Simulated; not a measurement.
Reactions of C4H7FSi (`CC(F)C1=C[SiH2]1`).

Isolated molecules relaxed with PBE0-D4/def2-TZVP; ΔE leaves out vibrations. CBS: MP2 limit from def2 TZ/QZ plus the TZ coupled-cluster correction, frozen cores. This one scheme is used for every species, atoms too. Functionals use def2-TZVPP. No spin–orbit coupling; open shells (•) take unrestricted orbitals. Spin–orbit coupling would lower the free atoms: a little for C, F, Si. Elements past krypton have def2 core potentials. For Te outer-core shells are correlated without core-valence functions, so the limit isn't a true one: a few kJ/mol of doubt a bond, and 10 to 20 or more in all where bonds break to atoms. Each species was taken in one conformer, which may not be the lowest.

```json
{"reaction": "`CC(F)C1=C[SiH2]1` + H₂ → `CCC1=C[SiH2]1` + H–F", "HF/CBS(def2) (kcal/mol)": "-21.8", "CCSD/CBS(def2) (kcal/mol)": "-23.5", "PBE0-D4 (kcal/mol)": "-21.9", "CCSD(T)/CBS(def2) (kcal/mol)": "-22.9"}
{"reaction": "`CC(F)C1=C[SiH2]1` + H₂Te → `CC(F)[TeH]` + `C1=C[SiH2]1`", "HF/CBS(def2) (kcal/mol)": "10.1", "CCSD/CBS(def2) (kcal/mol)": "7.1", "PBE0-D4 (kcal/mol)": "8.5", "CCSD(T)/CBS(def2) (kcal/mol)": "6.6"}
{"reaction": "`CC(F)C1=C[SiH2]1` → `C=C1C[SiH]1CF`", "HF/CBS(def2) (kcal/mol)": "10.7", "CCSD/CBS(def2) (kcal/mol)": "8.1", "PBE0-D4 (kcal/mol)": "6.6", "CCSD(T)/CBS(def2) (kcal/mol)": "7.8"}
{"reaction": "`CC(F)C1=C[SiH2]1` → 4 C• + F• + 7 H• + Si•", "HF/CBS(def2) (kcal/mol)": "897.4", "CCSD/CBS(def2) (kcal/mol)": "1198.2", "PBE0-D4 (kcal/mol)": "1228.2", "CCSD(T)/CBS(def2) (kcal/mol)": "1217.4"}
{"reaction": "`CC(F)C1=C[SiH2]1` + H₂ → `C1=C[SiH2]1` + `CCF`", "HF/CBS(def2) (kcal/mol)": "-14.3", "CCSD/CBS(def2) (kcal/mol)": "-9.3", "PBE0-D4 (kcal/mol)": "-7.7", "CCSD(T)/CBS(def2) (kcal/mol)": "-8.0"}
{"reaction": "`CC(F)C1=C[SiH2]1` + `N=CO` → `CC(F)OC=N` + `C1=C[SiH2]1`", "HF/CBS(def2) (kcal/mol)": "4.6", "CCSD/CBS(def2) (kcal/mol)": "7.0", "PBE0-D4 (kcal/mol)": "8.0", "CCSD(T)/CBS(def2) (kcal/mol)": "7.1"}
{"reaction": "`CC(F)C1=C[SiH2]1` + NH₃ → `NC1=C[SiH2]1` + `CCF`", "HF/CBS(def2) (kcal/mol)": "0.8", "CCSD/CBS(def2) (kcal/mol)": "3.8", "PBE0-D4 (kcal/mol)": "0.4", "CCSD(T)/CBS(def2) (kcal/mol)": "4.1"}
{"reaction": "`CC(F)C1=C[SiH2]1` → `CC1=C[SiH2]1` + `[CH]F`", "HF/CBS(def2) (kcal/mol)": "80.1", "CCSD/CBS(def2) (kcal/mol)": "90.7", "PBE0-D4 (kcal/mol)": "96.4", "CCSD(T)/CBS(def2) (kcal/mol)": "91.4"}
```

Largest T1 diagnostic: 0.018, for `[CH]F`.

Wall-clock times of runs on species here (2 to 13 atoms): PBE0-D4/def2-TZVPP single point (15 runs), 0.05 to 5.5 s each; CCSD(T)/def2-TZVPP single point (15 runs), 0.1 s to 14 min each; PBE0-D4/def2-TZVP relaxation (15 runs), 0.15 to 33 s each; PBE0-D4/def2-TZVP vibrational analysis (11 runs), 0.15 s to 2.2 min each. They ran on 2 to 4 threads of various AMD EPYC, Arm Neoverse and Intel Xeon processors (where recorded). Some hosts were shared, and the program was a development build.
